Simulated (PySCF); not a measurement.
Run record: geometry optimisation, `FC(F)=C(F)[C@@H]1CCC[AsH]1`.

Method: PBE0-D3(BJ)/def2-SVP geometry optimisation, gas phase (PySCF 2.14.0). Start geometry: GFN2-xTB. A driver script takes a list of jobs; this job's settings line and coordinates (Å) are shown.

Input:
```
{"job": {"xc": "PBE0", "basis": "def2-SVP", "d3": "d3bj", "grid": 1, "kind": "geom"}, "charge": 0, "multiplicity": 1}
F      3.337928     0.393214     0.858760
C      3.043046     0.056185    -0.397246
F      4.149615    -0.136999    -1.105111
C      1.793971    -0.059677    -0.833058
F      1.596545    -0.408523    -2.124154
C      0.565458     0.191139    -0.053611
C     -0.412027    -0.986168    -0.070647
C     -1.732905    -0.468334     0.479740
C     -2.146597     0.750149    -0.344446
As    -0.473698     1.754658    -0.798548
H      0.849812     0.429666     0.976084
H     -0.031789    -1.819703     0.524355
H     -0.552962    -1.329685    -1.098692
H     -2.501630    -1.242733     0.448563
H     -1.589383    -0.177582     1.524216
H     -2.646608     0.442550    -1.264802
H     -2.842039     1.378963     0.215247
H     -0.415496     1.239197    -2.213067
```

Output:
```
step   0  E = -2767.33115058  max force = 0.026151
step   1  E = -2767.33223049  max force = 0.006601
step   2  E = -2767.33305942  max force = 0.005563
step   3  E = -2767.33313864  max force = 0.005274
step   4  E = -2767.33340740  max force = 0.001974
step   5  E = -2767.33339169  max force = 0.002180
step   6  E = -2767.33344862  max force = 0.000485
step   7  E = -2767.33346073  max force = 0.000464
step   8  E = -2767.33346856  max force = 0.000553
step   9  E = -2767.33347153  max force = 0.000191
optimisation converged
```

Energies in Eh; «max force» is the largest Cartesian gradient component in Eh/bohr.

Question: Give the first gradient maximum in eV/Å.

Answer: With 1 Eh/bohr = 51.422 eV/Å, 1.345 eV/Å.

Question: How much energy does the optimisation release, in eV?

Answer: E(step 0) − E(last step) = 0.002321 Eh, which is 0.063 eV.

Summary of the converged run: final energy -2767.33347 Eh after 9 steps; dipole 2.35 D.

Cost: about 4 min of CPU time on one thread; the machine was shared, so the figure is rough.
Labels such as C1 count atoms from 1, the log's own numbers from 0.
